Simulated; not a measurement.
Initial-state core-level shifts of neutral meitnerium when its valence configuration changes from [Rn] 5f14 6d7 7s2. Calculated with a radial shooting solver on a logarithmic mesh with Libxc functionals: scalar-relativistic Kohn-Sham, r2SCAN, spin-polarised, spherical densities, finite nucleus; open shells are filled with parallel spins first (spin-orbit coupling, left out, can overturn this in heavy ions); meta-GGA in the generalised Kohn-Sham scheme; Fermi nuclear charge, rms radius 6.02 fm (estimated from 0.836 A^(1/3) + 0.57 fm). Shifts are changes of the shell-averaged eigenvalues in eV (positive: less bound); the change of the density at the nucleus, which sets a Mossbauer isomer shift, is in e/bohr^3, on a base of 3.074e+07.

| valence | 2p | 3p | 4f | 5s | density at nucleus |
|---|---|---|---|---|---|
| 5f14 6d7 7s1 7p1 | -2.053 | -2.063 | -2.069 | -2.077 | -1036 |
| 5f14 6d8 7p1 | -0.646 | -0.673 | -0.692 | -0.709 | -2343 |
| 5f14 6d6 7s2 7p1 | -3.930 | -3.917 | -3.909 | -3.905 | +240 |
| 5f14 6d6.5 7s2 7p0.5 | -2.011 | -2.006 | -2.002 | -2.001 | +122 |
| 5f14 6d8 7s1 | +1.614 | +1.599 | +1.589 | +1.581 | -1159 |
| 5f14 6d7 7p2 | -4.098 | -4.117 | -4.130 | -4.146 | -2315 |
| 5f13 6d8 7s2 | -8.220 | -8.892 | -8.699 | -8.108 | +678 |
| 5f14 6d5 7s2 7p2 | -7.703 | -7.669 | -7.648 | -7.635 | +491 |
| 5f14 6d5 7p4 | -11.767 | -11.743 | -11.729 | -11.728 | -2214 |

Time and hardware: 10 timed runs behind this took 0.3 to 0.33 s of wall time each (median 0.3 s), on one thread (processor not recorded).
